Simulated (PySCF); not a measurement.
## Reproducing measurements on CH2BrCl

**The experiment to reproduce.**

Wang, Chong, Molecules 2025, 30, 2887 (The role of exchange energy in modeling core-electron binding energies of strongly polar bonds) lists, for the gas: C 1s binding energy of C2 293.46 eV.

Thomas, Saethre, Boerve, Bozek, Huttula, Kukk, J. Phys. Chem. A 2004, 108, 4983 (carbon 1s photoelectron spectroscopy of halomethanes) lists, for the gas: C 1s binding energy of C2 293.456 eV.

The results are set against them at the end.

Species: CH2BrCl.
SMILES with atom numbers: `[Cl:1][CH2:2][Br:3]` (hydrogens: H4, H5 on C2)

Geometry (PBE0-D3(BJ)/def2-TZVP, Å), atoms numbered from 1 in this order:
```
atom  x, y, z in Å
Cl1   -1.6139   -0.3395   -0.4070
C2    -0.0015    0.0844    0.1394
Br3    1.3984   -0.6391   -0.9751
H4     0.1022    1.1639    0.1207
H5     0.1468   -0.3164    1.1364
```

The PySCF runs (gas phase, on this PBE0-D3(BJ)/def2-TZVP geometry; non-relativistic but for the core-level run):

```json
{"level": "delta-SCF UKS SCAN, pcX-3 on the ionised atom, pcseg-2 elsewhere, spin-free X2C", "job": "ΔSCF core ionisation, 3 holes", "basis functions": "200", "wall time": "16 s"}
```

Hardware: Intel Xeon Platinum 8375C at 2.90 GHz, one thread, on a shared host.

**Comparison with experiment**

**Core binding energies.** PySCF 2.14.0, delta-SCF UKS SCAN, pcX-3 on the ionised atom, pcseg-2 elsewhere, spin-free X2C.

```
level and atom  computed (eV)       measured (eV)  computed − measured (eV)
      C 1s, C2         293.55  293.46 and 293.456                     +0.09
```

Sources, in the order of the opening: Wang, Chong, Molecules 2025, 30, 2887 (The role of exchange energy in modeling core-electron binding energies of strongly polar bonds); Thomas, Saethre, Boerve, Bozek, Huttula, Kukk, J. Phys. Chem. A 2004, 108, 4983 (carbon 1s photoelectron spectroscopy of halomethanes). The computed values are vertical, without vibrational structure; measured positions hang on the energy calibration. 

The geometry is computed, not the measured one. Where a level misses, the cause wasn't examined.
